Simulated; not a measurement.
Candidate structures and what became of them. [HgH3]−. Multiplicity 1 throughout.

The numbers are results of CCSD(T)/def2-TZVPD with def2 ECPs, restricted, no frozen orbitals, not measurements.

```tsv
	start	first stationary point	final structure	point group	ΔE (kcal/mol)
A	pyramidal, angles summing to 284°	minimum	same bonds, trigonal planar	D3h	0.0
B	trigonal planar	minimum	same bonds, trigonal planar	D3h	0.0
C	T-shaped	minimum	same bonds, trigonal planar	D3h	0.0
```

ΔE is the electronic energy of the final structure above the lowest one found. Bonds are judged by distance (1.2 times the sum of covalent radii, 1.32 for bridging hydrogen, 1.5 where pieces are held stiffly; atoms across a flat four-ring of two O, N, S or halogen bridges, and doubly bridged s-block atoms, are not joined). These are local relaxations, not a global search.
Frozen orbitals beyond the core potentials: 0. Spin–orbit coupling is left out, which matters for heavy atoms.
